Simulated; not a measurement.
Consider the formal exchange of groups at a B–B bond: `CCB(O)BCl` + `FCO[SiH3]` → `FCO[SiH2]BCl` + `CCBO`.

Isolated molecules relaxed with PBE0-D4/def2-TZVP; ΔE leaves out vibrations. CCSD(T)/CBS adds triple-zeta CCSD(T) − MP2 to the extrapolated MP2 energy (def2 sets, frozen cores). DFT in def2-TZVPP. B3LYP here is the variant with VWN-RPA as its local correlation; programs differ in this. Each species was taken in one conformer, which may not be the lowest.

| level | ΔE (kJ/mol) |
| --- | --- |
| r2SCAN-D4 | -6.1 |
| PBE0-D4 | -6.3 |
| B3LYP-D4 | -5.2 |
| B2PLYP | -4.3 |
| MP2/def2-TZVPP | -0.9 |
| HF/def2-QZVPP | -5.0 |
| MP2/CBS(def2) | -1.6 |
| CCSD/CBS(def2) | -3.1 |

Q: What does CCSD(T)/CBS give? (Best estimate.)

A: Computed: -2.6 kJ/mol. The listed levels differ from it by -3.5, -3.7, -2.6, -1.7, 1.7, -2.4, 1.0, -0.5 kJ/mol.

Largest T1 diagnostic among the species: 0.013.

In def2-TZVPP, CCSD(T) changes the Hartree–Fock value by +3.2 kJ/mol (the triples alone add +0.5 kJ/mol) and MP2 changes it by +4.2 kJ/mol.

CCSD(T)/CBS has its own doubt, a few kJ/mol and more with outer-core shells, so smaller differences from it don't rank the levels.

Wall times of runs on species here (9 to 13 atoms): PBE0-D4/def2-TZVPP single point (4 runs), 2.7 to 5.5 s each; PBE0-D4/def2-TZVP vibrational analysis (3 runs), 2 to 4 min each. They ran on 2 to 4 threads of Arm Neoverse V1 or Intel Xeon Platinum 8259CL (where recorded). Some hosts were shared, and the program was a development build.
